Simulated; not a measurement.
Reactions of `BCC(O)[SiH3]`.

Program: an electronic-structure code. Geometries: PBE0-D4/def2-TZVP. ΔE: electronic, gas phase. CCSD(T)/CBS adds triple-zeta CCSD(T) − MP2 to the extrapolated MP2 energy (def2 sets, frozen cores). This one scheme is used for every species. Each species was taken in one conformer, which may not be the lowest.

(1) Order these by ΔE at CCSD(T)/CBS, lowest first. (Estimate.)
A. `BCC(O)[SiH3]` + `F[SiH2]P` → `F[SiH2]P[SiH3]` + `BCCO`
B. `BCC(O)[SiH3]` + `N=C=O` → `BN=C=O` + `CC(O)[SiH3]`
C. `BCC(O)[SiH3]` + `O[Si](F)(Cl)O[SiH3]` → `F[Si](Cl)(O[SiH3])O[SiH3]` + `BCCO`
D. `BCC(O)[SiH3]` + HCl → `OC([SiH3])Cl` + `BC`
E. `BCC(O)[SiH3]` + `COCS` → `COCS[SiH3]` + `BCCO`
F. `BCC(O)[SiH3]` + `CO[SiH2][SiH3]` → `[SiH3]O[SiH2][SiH3]` + `BCC(C)O`
G. `BCC(O)[SiH3]` + acetone → `BCC(C)=O` + `CC(O)[SiH3]`
H. `BCC(O)[SiH3]` + `C=C=C[SiH3]` → `[SiH3]C=C=C[SiH3]` + `BCCO`

Largest T1 diagnostic: 0.018, for `N=C=O`.

Answers

(1) F (-47.1 kcal/mol), C (-30.5 kcal/mol), B (-26.4 kcal/mol), E (-18.6 kcal/mol), A (-11.7 kcal/mol), H (-8.5 kcal/mol), G (-1.4 kcal/mol), D (+1.5 kcal/mol).

Wall times of runs on species here: PBE0-D4/def2-TZVP vibrational analysis (15 runs), 1.5 s to 3.8 min each. They ran on 2 to 4 threads of various AMD EPYC, Arm Neoverse and Intel Xeon processors (where recorded). Some shared hosts; development build.
